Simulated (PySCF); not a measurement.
Job file and geometry (Å, from GFN2-xTB) of an NMR shielding run on `C=C[C@@H]1C(Br)=CC[Si@H]1F`, C6H8BrFSi, GIAO PBE0/pcSseg-1 NMR shielding, non-relativistic, gas phase in PySCF 2.14.0, density-fitted response routines; density fitting, a coarse starting grid and PySCF grid level 2 are the driver's defaults:

```
$ OMP_NUM_THREADS=1 python probes_run.py task.json out

{"job": {"kind": "nmr", "xc": "PBE0", "basis": "pcSseg-1"}, "charge": 0, "multiplicity": 1}
C      2.839583     0.316865     0.415643
C      1.544889     0.227794     0.656420
C      0.488282     0.181764    -0.401021
C     -0.590281     1.187385    -0.118739
Br    -0.064787     3.021569    -0.045213
C     -1.842303     0.810468     0.086475
C     -2.155654    -0.655070    -0.000223
Si    -0.491538    -1.466925    -0.441815
F     -0.531437    -2.049196    -1.949877
H      3.565447     0.341650     1.209842
H      3.227248     0.368866    -0.588560
H      1.176445     0.186172     1.673660
H      0.952476     0.403597    -1.367613
H     -2.635445     1.510304     0.298871
H     -2.578869    -0.997829     0.944525
H     -2.921845    -0.824106    -0.759399
H      0.010791    -2.551276     0.377114
```

Q: What does the program print?

A: 
```
coarse grid: 69904 points
cycle   1  E = -3195.7625926790  dE = -1.493e-02  |g| = 9.308e-01  |ddm| = 4.061e+00
cycle   2  E = -3195.7050166901  dE =  5.758e-02  |g| = 9.680e-01  |ddm| = 1.202e+00
cycle   3  E = -3195.8432875118  dE = -1.383e-01  |g| = 2.472e-01  |ddm| = 8.582e-01
cycle   4  E = -3195.8521663277  dE = -8.879e-03  |g| = 8.268e-02  |ddm| = 2.331e-01
cycle   5  E = -3195.8536198739  dE = -1.454e-03  |g| = 2.723e-02  |ddm| = 9.852e-02
cycle   6  E = -3195.8537869757  dE = -1.671e-04  |g| = 6.275e-03  |ddm| = 2.733e-02
cycle   7  E = -3195.8537961102  dE = -9.135e-06  |g| = 1.065e-03  |ddm| = 6.629e-03
final grid: 146832 points
cycle   8  E = -3195.8537918913  dE =  1.061e-07  |g| = 1.368e-03  |ddm| = 3.600e-03
cycle   9  E = -3195.8537914800  dE =  4.113e-07  |g| = 1.949e-03  |ddm| = 3.381e-03
cycle  10  E = -3195.8537923536  dE = -8.736e-07  |g| = 1.820e-04  |ddm| = 1.934e-03
cycle  11  E = -3195.8537923601  dE = -6.520e-09  |g| = 3.425e-05  |ddm| = 1.944e-04
cycle  12  E = -3195.8537923604  dE = -2.351e-10  |g| = 8.636e-06  |ddm| = 3.358e-05
converged SCF energy = -3195.8537923604

GIAO shielding tensors (ppm)
atom      isotropic    diamagn.    paramagn.     s11        s22        s33       span
  0 C       63.167     252.560    -189.393    -49.992     80.923    158.570    208.562
  1 C       42.244     254.830    -212.586    -80.111     53.100    153.742    233.853
  2 C      135.075     251.681    -116.605    123.136    136.148    145.943     22.808
  3 C       36.330     256.309    -219.979    -57.456     81.299     85.147    142.603
  4 Br    2034.475    3121.639   -1087.164   1464.127   1786.745   2852.555   1388.428
  5 C       47.983     252.801    -204.818    -53.686     70.458    127.175    180.861
  6 C      163.289     257.038     -93.749    152.649    158.426    178.792     26.143
  7 Si     312.808     877.427    -564.619    284.253    314.362    339.809     55.555
  8 F      370.295     466.980     -96.685    352.561    367.477    390.846     38.284
  9 H       26.257      28.425      -2.168     22.710     25.389     30.671      7.961
 10 H       26.151      30.850      -4.700     21.966     25.753     30.733      8.768
 11 H       26.193      31.527      -5.334     22.933     26.045     29.602      6.669
 12 H       28.752      32.367      -3.615     26.569     27.772     31.913      5.344
 13 H       25.447      31.553      -6.106     21.532     24.674     30.136      8.605
 14 H       29.859      29.996      -0.137     25.622     27.318     36.637     11.015
 15 H       29.757      28.988       0.769     25.798     26.916     36.558     10.760
 16 H       26.300      28.658      -2.358     23.006     24.739     31.155      8.149
```

Relativistic effects, spin–orbit coupling among them, are left out; they matter for Br and for the light atoms bonded to it.

Size and cost of the density-fitted run: 224 basis functions, 90 s wall time on 1 thread of an Arm Neoverse N1, shared host; peak memory 0.98 GiB.
